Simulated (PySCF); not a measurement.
# Mt⁹²⁺: ionisation energy

Mt⁹²⁺ [Ne] 3s2 3p5 [3p1/2^2 3p3/2^3, M_J = 3/2] → Mt⁹³⁺ [Ne] 3s2 3p4 [3p1/2^2 3p3/2^2, M_J = 2], as a difference of total energies. All numbers are calculated (PySCF 2.14, the two-component X2C-1e Hamiltonian, in an uncontracted even-tempered set (17 s from 44 bohr⁻², ratio 2.4; 15 p from 57 bohr⁻², ratio 2.4; 4 d from 190 bohr⁻², ratio 2.6; 4 f from 290 bohr⁻², ratio 2.6)). Correlated levels: 1s2 frozen; the 44 highest virtual spinors dropped. "Screened" scales the spin-orbit matrix elements by Boettger's factors to mimic the two-electron term; Breit and QED terms are absent.

| method | ionisation energy (eV) |
| --- | --- |
| GHF (spin-free) | 15346.7 |
| GMP2 (spin-free) | 15348.3 |
| GHF (screened spin-orbit) | 14740.6 |
| GMP2 (screened spin-orbit) | 14742.1 |

Breit and QED terms and the two-electron picture change are absent.

The spin-free rows relax to the high-spin LS determinant and lack the spin-orbit shift.

The labels give the starting determinants; with spin-orbit coupling the two ends relaxed to ⟨J²⟩ = 3.75, ⟨L²⟩ = 2.30, ⟨S²⟩ = 1.06 and ⟨J²⟩ = 6.00, ⟨L²⟩ = 3.55, ⟨S²⟩ = 1.58.

For comparison: 14700 ± 400 eV (theoretical estimate listed by NIST; NIST Atomic Spectra Database, ionization energies).
